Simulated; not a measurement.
Problem. The seaborgium ion Sg13+, [Rn] 5f7. All-electron calculation, non-relativistic Kohn-Sham, exchange-only PBE, spin-polarised, spherical densities, point nucleus. Program: a radial shooting solver on a logarithmic mesh with Libxc functionals. Every spin shell is full or empty, so the densities are truly spherical. Functionals are evaluated on that one density, not self-consistently. Rank these exchange functionals by their error against the exact value of the orbitals, and give that value: LDA, B88, PBE, RPBE, PW86, OPTX, SOGGA, G96, TPSS, revTPSS, SCAN, r2SCAN, MS2, MVS.

Solution. Exact: -533.972 hartree. From best to worst, with 100 (|E| - |E exact|)/|E exact| (equal figures are ties): MVS 0.00, B88 +0.03, SCAN -0.04, RPBE -0.25, r2SCAN -0.27, PBE -0.35, G96 +0.46, PW86 -0.49, TPSS -0.51, MS2 -0.70, revTPSS -0.90, SOGGA -1.65, OPTX +2.18, LDA -3.42.

The calculation behind this needed 0.42 s on one thread (processor not recorded).
